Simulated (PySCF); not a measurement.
The aim was a calculation of C₄H₉Cl, charge -1, doublet, at the geometry of the source list (a state made from the parent by changing its charge; the spin is typed, not shown lowest) (in this run its highest filled SCF level lies above zero, so its values depend strongly on the basis, on diffuse functions most of all) with PBE0/6-31G, IEF-PCM(water) (PySCF).

Input for PySCF:
```python
from pyscf import gto, scf, dft, solvent

mol = gto.M(
    atom='''
C    -0.286900    1.428400   -0.009500
C     0.029500   -0.019900    0.335200
C     1.358300   -0.457800   -0.266200
C    -1.102200   -0.948900   -0.080100
Cl    0.186900   -0.127200    2.132600
H    -0.402000    1.530600   -1.087000
H    -1.209600    1.744000    0.471900
H     0.515900    2.084600    0.318900
H     2.164200    0.189400    0.072400
H     1.591300   -1.479700    0.022900
H     1.301900   -0.406600   -1.351900
H    -1.215100   -0.928100   -1.162200
H    -2.039900   -0.637900    0.375200
H    -0.892500   -1.971000    0.227800
''',
    basis='6-31g',
    charge=-1,
    spin=1,
    verbose=4,
)

mf = dft.UKS(mol)
mf.xc = 'pbe0'
mf.PCM()
mf.kernel()
```

What the program printed (banner, timings and long lists left out):

```
PySCF version 2.14.0

[INPUT] verbose = 4
[INPUT] num. atoms = 14
[INPUT] num. electrons = 51
[INPUT] charge = -1
[INPUT] spin (= nelec alpha-beta = 2S) = 1
[INPUT] symmetry False subgroup None
[INPUT] Mole.unit = angstrom
[INPUT] Symbol           X                Y                Z      unit          X                Y                Z       unit  Magmom
[INPUT]  1 C     -0.286900000000   1.428400000000  -0.009500000000 AA   -0.542162425138   2.699284796329  -0.017952398183 Bohr   0.0
[INPUT]  2 C      0.029500000000  -0.019900000000   0.335200000000 AA    0.055746920675  -0.037605549879   0.633436196954 Bohr   0.0
[INPUT]  3 C      1.358300000000  -0.457800000000  -0.266200000000 AA    2.566814994997  -0.865116619826  -0.503045094359 Bohr   0.0
[INPUT]  4 C     -1.102200000000  -0.948900000000  -0.080100000000 AA   -2.082856134496  -1.793161119600  -0.151367062578 Bohr   0.0
[INPUT]  5 Cl     0.186900000000  -0.127200000000   2.132600000000 AA    0.353189812681  -0.240373163045   4.030029933247 Bohr   0.0
[INPUT]  6 H     -0.402000000000   1.530600000000  -1.087000000000 AA   -0.759669902075   2.892414806259  -2.054132297402 Bohr   0.0
[INPUT]  7 H     -1.209600000000   1.744000000000   0.471900000000 AA   -2.285812720274   3.295682361241   0.891761758182 Bohr   0.0
[INPUT]  8 H      0.515900000000   2.084600000000   0.318900000000 AA    0.974909707663   3.939323079268   0.602633661124 Bohr   0.0
[INPUT]  9 H      2.164200000000   0.189400000000   0.072400000000 AA    4.089745278784   0.357914127993   0.136816171419 Bohr   0.0
[INPUT] 10 H      1.591300000000  -1.479700000000   0.022900000000 AA    3.007121182020  -2.796227746519   0.043274728253 Bohr   0.0
[INPUT] 11 H      1.301900000000  -0.406600000000  -1.351900000000 AA    2.460234441571  -0.768362642248  -2.554720747800 Bohr   0.0
[INPUT] 12 H     -1.215100000000  -0.928100000000  -1.162200000000 AA   -2.296206213959  -1.753854816209  -2.196239701970 Bohr   0.0
[INPUT] 13 H     -2.039900000000  -0.637900000000   0.375200000000 AA   -3.854852321500  -1.205456294860   0.709025241937 Bohr   0.0
[INPUT] 14 H     -0.892500000000  -1.971000000000   0.227800000000 AA   -1.686580566174  -3.724650191518   0.430479611176 Bohr   0.0

nuclear repulsion = 242.323479687184
number of shells = 45
number of NR pGTOs = 170
number of NR cGTOs = 67
basis = 6-31g
ecp = {}

******** <class 'pyscf.dft.uks.UKS'> ********
method = UKS
initial guess = minao
damping factor = 0
level_shift factor = 0
DIIS = <class 'pyscf.scf.diis.CDIIS'>
diis_start_cycle = 1
diis_space = 8
diis_damp = 0
SCF conv_tol = 1e-09
SCF conv_tol_grad = None
SCF max_cycles = 50
direct_scf = True
direct_scf_tol = 1e-13
number electrons alpha = 26  beta = 25
XC library pyscf.dft.libxc version 7.1.2
    S. Lehtola, C. Steigemann, M. J. T. Oliveira, and M. A. L. Marques,  SoftwareX 7, 1–5 (2018)
XC functionals = pbe0
    C. Adamo and V. Barone,  J. Chem. Phys. 110, 6158 (1999)
    M. Ernzerhof and G. E. Scuseria,  J. Chem. Phys. 110, 5029 (1999)
radial grids:
    Treutler-Ahlrichs [JCP 102, 346 (1995); DOI:10.1063/1.469408] (M4) radial grids

becke partition: Becke, JCP 88, 2547 (1988); DOI:10.1063/1.454033
pruning grids: <function nwchem_prune>
grids dens level: 3
symmetrized grids: False
atomic radii adjust function: <function treutler_atomic_radii_adjust>
small_rho_cutoff = 0
Set gradient conv threshold to 3.16228e-05
tot grids = 163624
init E= -617.949016018854

cycle= 1 E= -617.414605272982  delta_E= 0.534  |g|= 0.397  |ddm|= 4.38
cycle= 2 E= -617.350137511899  delta_E= 0.0645  |g|= 0.522  |ddm|= 6.36
cycle= 3 E= -617.513945377605  delta_E= -0.164  |g|= 0.0926  |ddm|= 4.92
cycle= 4 E= -617.518290524473  delta_E= -0.00435  |g|= 0.0108  |ddm|= 0.382
cycle= 5 E= -617.518427356219  delta_E= -0.000137  |g|= 0.00296  |ddm|= 0.209
cycle= 6 E= -617.518455215028  delta_E= -2.79e-05  |g|= 0.00219  |ddm|= 0.106
cycle= 7 E= -617.518472019141  delta_E= -1.68e-05  |g|= 0.00149  |ddm|= 0.0988
cycle= 8 E= -617.518481322061  delta_E= -9.3e-06  |g|= 0.000513  |ddm|= 0.0968
cycle= 9 E= -617.51848289512  delta_E= -1.57e-06  |g|= 0.000136  |ddm|= 0.0472
cycle= 10 E= -617.51848300246  delta_E= -1.07e-07  |g|= 5.78e-05  |ddm|= 0.0109
cycle= 11 E= -617.518483018098  delta_E= -1.56e-08  |g|= 6.06e-06  |ddm|= 0.00542
cycle= 12 E= -617.518483018314  delta_E= -2.16e-10  |g|= 2.11e-06  |ddm|= 0.000525
Extra cycle  E= -617.518483018321  delta_E= -6.82e-12  |g|= 1.99e-06  |ddm|= 5.84e-05
converged SCF energy = -617.518483018321  <S^2> = 0.7519381  2S+1 = 2.0019372
```

Why isn't this the intended calculation, and what should change?

mf.PCM() returns a new object, which wasn't kept. The run ends without an error, but with the wrong result: -617.51848 Eh against -617.61055 Eh for the correct input (57.77 kcal/mol). Mend: mf = mf.PCM().
```diff
 mf.xc = 'pbe0'
-mf.PCM()
+mf = mf.PCM()
+mf.with_solvent.method = 'IEF-PCM'
+mf.with_solvent.eps = 78.3553
 mf.kernel()
```
